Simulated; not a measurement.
Geometry optimisation, RHF/def2-SVP.

Input file:

```yaml
crystal:
  periodic: [false, false, false]
  atoms:
    - { symbol: C, position_ang: [-0.4135, 1.0985, 0.0146] }
    - { symbol: C, position_ang: [-0.0829, -0.3337, -0.0131] }
    - { symbol: S, position_ang: [1.5197, -0.5538, -0.8002] }
    - { symbol: Te, position_ang: [0.0613, -1.08, 1.9908] }
    - { symbol: H, position_ang: [0.292, 1.7241, 0.5531] }
    - { symbol: H, position_ang: [-0.52, 1.5497, -1.0365] }
    - { symbol: H, position_ang: [-1.4287, 1.2714, 0.4862] }
    - { symbol: H, position_ang: [-0.7986, -0.8905, -0.5902] }
    - { symbol: H, position_ang: [1.0919, -0.1621, -2.0191] }
    - { symbol: H, position_ang: [0.362, -2.6749, 1.4173] }
basis:
  gaussian: { orbitals: def2-SVP }
hamiltonian:
  xc: hf
relax:
  f_tol: 0.02
  max_steps: 40
output:
  orbitals: {}
```

Command:

```bash
$ dft run input.yaml --threads 2 --pin off --max-ram 3072MiB --backend cpu --events-out ev --progress --plain --runs-dir out
```

**Question.** Where does it end, and by what steps?

**Answer.** The forces met the threshold. After 6 steps the energy has fallen by 0.285 eV; H9 moved furthest, 0.12 Å.

```json
{"step": "0", "energy less start (eV)": "0.0000", "largest force component (eV/Å)": "2.780", "accepted": "yes"}
{"step": "1", "energy less start (eV)": "-0.1336", "largest force component (eV/Å)": "1.760", "accepted": "yes"}
{"step": "2", "energy less start (eV)": "-0.2709", "largest force component (eV/Å)": "0.650", "accepted": "yes"}
{"step": "3", "energy less start (eV)": "-0.2825", "largest force component (eV/Å)": "0.370", "accepted": "yes"}
{"step": "4", "energy less start (eV)": "-0.2850", "largest force component (eV/Å)": "0.101", "accepted": "yes"}
{"step": "5", "energy less start (eV)": "-0.2851", "largest force component (eV/Å)": "0.093", "accepted": "yes"}
{"step": "6", "energy less start (eV)": "-0.2854", "largest force component (eV/Å)": "0.018", "accepted": "yes"}
```

```xyz
10
Properties=species:S:1:pos:R:3
C -0.464 1.154 0.021
C -0.049 -0.311 -0.040
S 1.556 -0.570 -0.865
Te 0.054 -1.130 1.982
H 0.268 1.752 0.565
H -0.541 1.563 -0.988
H -1.437 1.266 0.503
H -0.804 -0.900 -0.551
H 1.171 -0.203 -2.093
H 0.330 -2.672 1.470
```

Time of the run: 24 s on 2 threads of Arm Neoverse N1 (shared host), peak memory 0.23 GiB.
